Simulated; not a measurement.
Bh2+, 105 electrons, occupied as [Rn] 5f14 6d4 7s1. All-electron calculation, Dirac Kohn-Sham, PW91, spin-unpolarised, spherical densities, point nucleus; open shells fill j = l - 1/2 first. Program: a radial shooting solver on a logarithmic mesh with Libxc functionals. Some entries of the table are withheld. Estimate them.

orbital  occ.  eigenvalue (hartree)  <r> (bohr)  <r^2> (bohr^2)
1s1/2       2             -6254.542     0.01063       0.0001634
2s1/2       2             -1243.550     0.04373        0.002345
2p1/2       2             -1203.135     0.03450             (1)
2p3/2       4             -893.6224     0.04706             (2)
3s1/2       2             -328.9099      0.1153         0.01541
3p1/2       2             -310.8950      0.1073             (3)
3p3/2       4             -236.8080      0.1297             (4)
3d3/2       4             -210.7554      0.1109         0.01444
3d5/2       6             -197.4446      0.1171         0.01597
4s1/2       2             -91.70263      0.2480         0.06965
4p1/2       2             -83.31619      0.2445         0.06828
4p3/2       4             -62.60357      0.2860         0.09297
4d3/2       4             -50.11643      0.2781         0.08908
4d5/2       6             -46.63129      0.2894         0.09626
4f5/2       6             -30.19740      0.2696         0.08409
4f7/2       8             -29.19286      0.2749         0.08730
5s1/2       2             -22.97109      0.4959             (5)
5p1/2       2             -19.39149      0.5076          0.2898
5p3/2       4             -13.69615      0.5920          0.3936
5d3/2       4              -8.64565      0.6346          0.4569
5d5/2       6              -7.82485      0.6614          0.4962
6s1/2       2              -4.23578       1.052           1.235
6p1/2       2              -3.06641       1.146           1.472
6p3/2       4              -2.04292       1.397           2.191
5f5/2       6              -2.04199      0.8216          0.7967
5f7/2       8              -1.89195      0.8438          0.8417
7s1/2       1              -0.83101       2.589           7.480
6d3/2       4              -0.81841       1.922           4.251
6d5/2       0              -0.74689       2.045           4.815

Answer. 
(1) 2p1/2 <r^2> (bohr^2): 0.001551
(2) 2p3/2 <r^2> (bohr^2): 0.002705
(3) 3p1/2 <r^2> (bohr^2): 0.01362
(4) 3p3/2 <r^2> (bohr^2): 0.01962
(5) 5s1/2 <r^2> (bohr^2): 0.2753

Run time: the run behind this took 0.23 s on one thread (processor not recorded).
